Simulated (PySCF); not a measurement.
## Predicted spectroscopic data

Method: shieldings: GIAO PBE0/pcSseg-1, coordinates at the GFN2-xTB level, in PySCF 2.14 (no relativistic terms, equivalent nuclei averaged, a single conformation, isolated molecule).

Shifts are taken against calculated references (same method and geometry level): TMS for 1H (σ = 31.72 ppm) and 13C (σ = 186.93 ppm). Splittings of carbon signals by F and P are missing where no couplings were computed. Where no couplings were computed, multiplicities follow the n + 1 count of equivalent neighbours, and m marks all less simple cases (inequivalent or close neighbours, rings, F or P nearby). Shifts are as computed. Against solution values, carbons near 30 ppm lie about +3 ppm off and those near 130 ppm about +5 ppm. Of 1309 compounds with measured shifts, 239 miss one by over three times the rms of a fit or turn the order of signals round; such compounds aren't used in these exercises. OH and NH positions are gas-phase values without hydrogen bonding to other molecules.

Compound 1 (C6H9NOSi). 1H NMR (400 MHz, computed): δ 4.88 (t, 2H), 1.97 (m, 1H), 1.95 (m, 2H), 1.95 (t, 2H), 0.84 (m, 2H). 13C{1H} NMR (computed): δ 119.6 (C), 53.9 (C), 35.4 (CH2), 3.9 (CH), 0.4 (CH2). Structure: SMILES N#CC[SiH2]O[C@]12C[C@H]1C2.

Compound 2 (C6H9NOSi). 1H NMR (400 MHz, computed): δ 6.92 (m, 1H), 6.92 (m, 1H), 5.03 (s, 2H), 3.56 (d, 2H), 1.66 (t, 1H), 0.04 (br s, 2H). 13C{1H} NMR (computed): δ 206.8, 154.7, 146.4, 85.4, 81.1, 32.8. Structure: SMILES N[SiH2]C(C(CC#C)=O)=C.

Compound 3 (C2H14NPSi4). 1H NMR (400 MHz, computed): δ 5.29 (m, 1H), 5.17 (m, 1H), 4.10 (m, 1H), 3.97 (m, 1H), 3.76 (m, 1H), 3.59 (m, 1H), 3.23 (m, 1H), 2.18 (m, 1H), 1.14 (m, 2H), 0.41 (d, 3H), -0.89 (br s, 1H). 13C{1H} NMR (computed): δ 31.5 (CH2), -4.8 (CH3). Structure: `C[Si@@H]1[SiH2]NC[SiH2][Si@H]1P`.

Compound 4 (C6H5FSi2). 1H NMR (400 MHz, computed): δ 7.81 (m, 1H), 5.09 (m, 1H), 5.03 (m, 1H), 4.01 (s, 1H), 2.29 (s, 1H). 13C{1H} NMR (computed): δ 183.8, 162.5, 106.0, 105.8, 87.2, 85.9. Structure: SMILES C#CC1=C[Si@@](F)(C#C)[SiH2]1.

Timing: 4 timed runs behind this (PBE0/pcSseg-1 NMR shielding; inputs of 14 to 22 atoms) needed 34 to 84 s of wall time each, on one thread of various Arm Neoverse processors. The hosts were shared, so the times are rough.
